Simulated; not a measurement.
SiWC₅O₅F₃, that is [W(SiF3)(CO)5]- with one electron fewer. Charge 0, multiplicity 2. Geometry r2SCAN-D4/def2-SVP.

```csv
atom,x (Å),y (Å),z (Å)
W1,-0.2828,-0.4946,0.0522
Si2,0.8759,1.7815,0.3881
F3,-0.0381,3.0698,0.0284
F4,2.2350,1.9966,-0.4630
F5,1.2941,1.9696,1.9439
C6,-0.8007,-2.0149,-1.2011
O7,-1.0706,-2.8465,-1.9482
C8,1.6302,-0.8507,-0.6501
O9,2.6974,-1.0667,-1.0104
C10,-2.1269,-0.0528,0.9243
O11,-3.1309,0.2039,1.4145
C12,-0.9365,0.6915,-1.5140
O13,-1.3308,1.3508,-2.3657
C14,0.3247,-1.5772,1.7367
O15,0.6600,-2.1602,2.6644
```

In the def2 sets W takes a core potential; there is no spin–orbit coupling.

Task: Estimate the α-spin orbital energies around the gap (eV) with PBE-D4/def2-SVP, PBE0-D4/def2-SVP.

Result: 
```csv
orbital,PBE-D4/def2-SVP,PBE0-D4/def2-SVP
HOMO−5,-9.65,-11.77
HOMO−4,-9.33,-11.47
HOMO−3,-7.72,-9.03
HOMO−2,-6.90,-7.95
HOMO−1,-6.77,-7.85
HOMO,-6.25,-7.37
LUMO,-3.17,-2.45
LUMO+1,-3.14,-2.42
LUMO+2,-2.87,-2.09
LUMO+3,-2.76,-1.98
LUMO+4,-2.14,-1.24
LUMO+5,-2.01,-1.08
β HOMO,-6.60,-7.61
β LUMO,-5.63,-4.92
```

Wall times with 15 atoms in the input: PBE-D4/def2-SVP single point, 13 s; PBE0-D4/def2-SVP single point, 28 s. They ran on 4 threads of Intel Xeon at 2.5 GHz. Each time covers all that its run computed. The hosts were shared, and the program was a development build.
